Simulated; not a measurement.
Reaction (formal exchange of groups at the Al–Si bond): `O[Si](F)([AlH2])CCl` + `C#C[SiH3]` → `C#C[SiH2][AlH2]` + `O[SiH](F)CCl`

Isolated molecules relaxed with PBE0-D4/def2-TZVP; ΔE leaves out vibrations. CCSD(T)/CBS adds triple-zeta CCSD(T) − MP2 to the extrapolated MP2 energy (def2 sets, frozen cores). Each species was taken in one conformer, which may not be the lowest. Close contacts that the SMILES don't draw, and that count in the energies: Cl···Al 2.57 Å in `O[Si](F)([AlH2])CCl`.

```tsv
level	ΔE (kJ/mol)
CCSD(T)/def2-SVP	2.0
MP2/def2-QZVPP	3.0
```

Problem. What does CCSD(T)/CBS give? (Best estimate.)

Solution. The program gave: +3.4 kJ/mol. The listed levels differ from it by -1.4, -0.4 kJ/mol.

Largest T1 diagnostic among the species: 0.013.

The D4 term adds +3.7 kJ/mol with B3LYP and +2.0 kJ/mol with PBE0; it sums over pairs of atoms, weighted by their polarisabilities, and B3LYP, whose exchange is more repulsive, gets the larger term. In def2-TZVPP, CCSD(T) changes the Hartree–Fock value by +13.1 kJ/mol (the triples alone add +2.8 kJ/mol) and MP2 changes it by +13.4 kJ/mol. Leaving LDA and LC-ωPBE aside and taking each functional with its dispersion term where it has one, the values, not all of them listed here, spread over 10.9 kJ/mol, from B97M-V to ωB97M-V. LDA lies +7.4 kJ/mol from PBE without D4.

B3LYP here is the variant with VWN-RPA as its local correlation; programs differ in this.

CCSD(T)/CBS has its own doubt, a few kJ/mol and more with outer-core shells, so smaller differences from it don't rank the levels.

Wall times of runs on species here (7 to 11 atoms): LC-wPBE/def2-TZVPP single point (3 runs), 2.1 to 6 s each; B97M-V/def2-TZVPP single point (4 runs), 2.4 to 23 s each; MP2/def2-QZVPP single point (4 runs), 4.9 to 40 s each; PBE0-D4/def2-TZVP vibrational analysis (4 runs), 29 s to 4.8 min each. They ran on 2 to 4 threads of Arm Neoverse N1 or Arm Neoverse V1 (where recorded). Some hosts were shared with other jobs. The program was a development build.
